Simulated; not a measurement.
Results of a calculation; reference values are marked as such.
Cn I, configuration [Rn] 5f14 6d10 7s2 (a chosen configuration; the ground configuration is not known). Level of theory: scalar-relativistic Kohn-Sham, r2SCAN, spin-polarised, spherical densities, finite nucleus; meta-GGA in the generalised Kohn-Sham scheme; Fermi nuclear charge, rms radius 6.07 fm (estimated from 0.836 A^(1/3) + 0.57 fm) (a radial shooting solver on a logarithmic mesh with Libxc functionals).

Local quantities along the radius. ELF = 1/(1 + alpha^2) is the electron localisation function; alpha = (tau - tau_W)/tau_unif compares the Pauli kinetic energy density with that of the uniform gas (summed over spins). tau is taken from the large components.

r (bohr)     ELF    alpha
0.0004473  1.000  0.01002
0.0006111  1.000  0.01223
0.0008349  1.000  0.01540
0.001131   1.000  0.02000
0.001546   0.999  0.02746
0.002112   0.998  0.04013
0.002885   0.996  0.06357
0.003941   0.988   0.1115
0.005385   0.954   0.2199
0.007298   0.819   0.4704
0.00997    0.503   0.9947
0.01362    0.333    1.415
0.01861    0.486    1.029
0.02542    0.722   0.6208
0.03473    0.718   0.6260
0.04707    0.436    1.137
0.0643     0.407    1.207
0.08784    0.682   0.6827
0.12       0.529   0.9440
0.1639     0.378    1.283
0.224      0.696   0.6605
0.3035     0.480    1.040
0.4147     0.390    1.252
0.5665     0.648   0.7364
0.774      0.461    1.082
1.057      0.494    1.012
1.433      0.554   0.8972
1.958      0.503   0.9939
2.675      0.419    1.177
3.654      0.210    1.940
4.992      0.032    5.493
6.819      0.001    30.68

On this mesh the ELF has minima near r = 0.014, 0.055, 0.14, 0.36, 0.90 bohr, which separate the shells, and maxima near 0.030 (0.76), 0.088 (0.68), 0.22 (0.70), 0.57 (0.65), 1.4 (0.55).

Run time: the run behind this needed 0.41 s of wall time on one thread of Arm Neoverse N1. The host was shared, so the time is rough.
